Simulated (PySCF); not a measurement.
Te(CF3)2, C2F6Te.
Structure used (PBE0-D3(BJ)/def2-SVP), in Å, numbered top down from 1:
```
atom  x, y, z in Å
Te1   -0.0110   -0.0164   -1.5742
C2     1.5738   -0.0548   -0.0644
F3     1.5543   -1.1682    0.6529
F4     1.4829    0.9703    0.7705
F5     2.7388    0.0170   -0.7024
C6    -1.5451    0.0382   -0.0140
F7    -1.4889    1.1507    0.7029
F8    -1.4407   -0.9880    0.8169
F9    -2.7311   -0.0183   -0.6138
```

Theory: PBE0-D3(BJ)/def2-SVP geometry optimisation, gas phase, def2 core potentials past Kr in PySCF 2.14.0.

(1) Which atoms are bound to Te1, and at what distances?

(2) What is the shape at Te1?

(3) What are the other bond lengths?

(4) Give some angles away from the centre.

(5) What are the rotational constants (commonest isotopes, rigid rotor)?

Answers

(1) 2 atoms: C6 2.189 Å, C2 2.189 Å. The nearest atom not counted as bound is F9, at 2.88 Å (others tie with it).

(2) Bent: angle 90.9°.

(3) C2–F3 and 5 like bonds 1.327 Å.

(4) Te1–C2–F3 112.2°, Te1–C2–F5 107.6°, F3–C2–F4 107.9°, F3–C2–F5 108.5°.

(5) A = 1430, B = 843.1, C = 649.2 MHz: an asymmetric top.

Point group: near C2v, missed by 0.21 Å at most; the miss may be what the optimiser left on a soft mode (C2 holds within 0.08 Å). Charge 0, singlet. No frequency check.

Run time: the PBE0-D3(BJ)/def2-SVP geometry optimisation behind this (9 atoms in its input) took 1.7 min on one thread of Arm Neoverse N1, with a peak memory of 0.56 GiB. The host was shared with other jobs.
